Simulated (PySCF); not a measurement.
Ground-state electric properties of a mixed set of molecules.

All values: PBE0/def2-SVPD (PySCF) at GFN2-xTB geometries, gas phase, one conformer each. Core orbitals are frozen in the response; Δα² is half the sum of the squared differences of the principal polarisabilities.

Question: Rank by polarisability anisotropy Δα, lowest first.
A. `C/C(F)=C\C#N`
B. `[CH3:1][O:2][c:3]1[s:4][cH:5][p:6][c:7]1[C:8]#[N:9]` with C1–O2–C3–S4 0°
C. `[CH3:1][NH:2][C:3](=[O:4])[CH2:5][CH2:6][O:7][CH3:8]` with C1–N2–C3–O4 -3°, N2–C3–C5–C6 -56°, C3–C5–C6–O7 74°, C5–C6–O7–C8 -179°
D. `[CH2:1]=[CH:2][O:3][Si@@H:4]([Cl:5])[C:6]#[C:7][CH3:8]` with C1–C2–O3–Si4 2°, C2–O3–Si4–Cl5 63°
E. `[CH3:1][C:2](=[O:3])[O:4][SiH2:5][N:6]([CH3:7])[CH3:8]` with C1–C2–O4–Si5 -178°, C2–O4–Si5–N6 174°, O4–Si5–N6–C7 -175°

Answer: C (3.38 Å³), E (4.30 Å³), A (5.08 Å³), D (9.08 Å³), B (9.60 Å³).

Question: Rank by dipole moment, highest first.
A. `[CH3:1][O:2][c:3]1[s:4][cH:5][p:6][c:7]1[C:8]#[N:9]` with C1–O2–C3–S4 0°
B. `[CH2:1]=[CH:2][O:3][Si@@H:4]([Cl:5])[C:6]#[C:7][CH3:8]` with C1–C2–O3–Si4 2°, C2–O3–Si4–Cl5 63°
C. `[CH3:1][C:2](=[O:3])[O:4][SiH2:5][N:6]([CH3:7])[CH3:8]` with C1–C2–O4–Si5 -178°, C2–O4–Si5–N6 174°, O4–Si5–N6–C7 -175°
D. `[CH3:1][NH:2][C:3](=[O:4])[CH2:5][CH2:6][O:7][CH3:8]` with C1–N2–C3–O4 -3°, N2–C3–C5–C6 -56°, C3–C5–C6–O7 74°, C5–C6–O7–C8 -179°
E. `C(=C(\F)C)/C#N`

Answer: A (6.34 D), D (4.39 D), E (3.08 D), C (2.72 D), B (2.06 D).

All values together:

| SMILES | formula | μ (D) | HOMO (eV) | LUMO (eV) | α (Å³) | Δα (Å³) | electrons | α per electron (Å³) |
| --- | --- | --- | --- | --- | --- | --- | --- | --- |
| COc1scpc1C#N | C5H4NOPS | 6.34 | -7.10 | -1.81 | 16.24 | 9.60 | 80 | 0.203 |
| CNC(=O)CCOC | C5H11NO2 | 4.39 | -7.10 | 0.38 | 11.63 | 3.38 | 64 | 0.182 |
| C/C(F)=C\C#N | C4H4FN | 3.08 | -8.03 | -1.40 | 8.00 | 5.08 | 44 | 0.182 |
| CC(=O)O[SiH2]N(C)C | C4H11NO2Si | 2.72 | -6.50 | 0.11 | 13.10 | 4.30 | 72 | 0.182 |
| C=CO[Si@@H](Cl)C#CC | C5H7ClOSi | 2.06 | -7.18 | -0.28 | 15.09 | 9.08 | 76 | 0.199 |

Conformers: `[CH3:1][O:2][c:3]1[s:4][cH:5][p:6][c:7]1[C:8]#[N:9]` with C1–O2–C3–S4 0°; `[CH3:1][NH:2][C:3](=[O:4])[CH2:5][CH2:6][O:7][CH3:8]` with C1–N2–C3–O4 -3°, N2–C3–C5–C6 -56°, C3–C5–C6–O7 74°, C5–C6–O7–C8 -179°; `[CH3:1][C:2](=[O:3])[O:4][SiH2:5][N:6]([CH3:7])[CH3:8]` with C1–C2–O4–Si5 -178°, C2–O4–Si5–N6 174°, O4–Si5–N6–C7 -175°; `[CH2:1]=[CH:2][O:3][Si@@H:4]([Cl:5])[C:6]#[C:7][CH3:8]` with C1–C2–O3–Si4 2°, C2–O3–Si4–Cl5 63°.

Cost: 5 timed runs behind this (TDDFT PBE0/def2-SVPD; inputs of 10 to 19 atoms) took 42 to 80 s of wall time each (median 46 s), on one thread of various Arm Neoverse and Intel Xeon processors (where recorded). Some hosts were shared with other jobs.
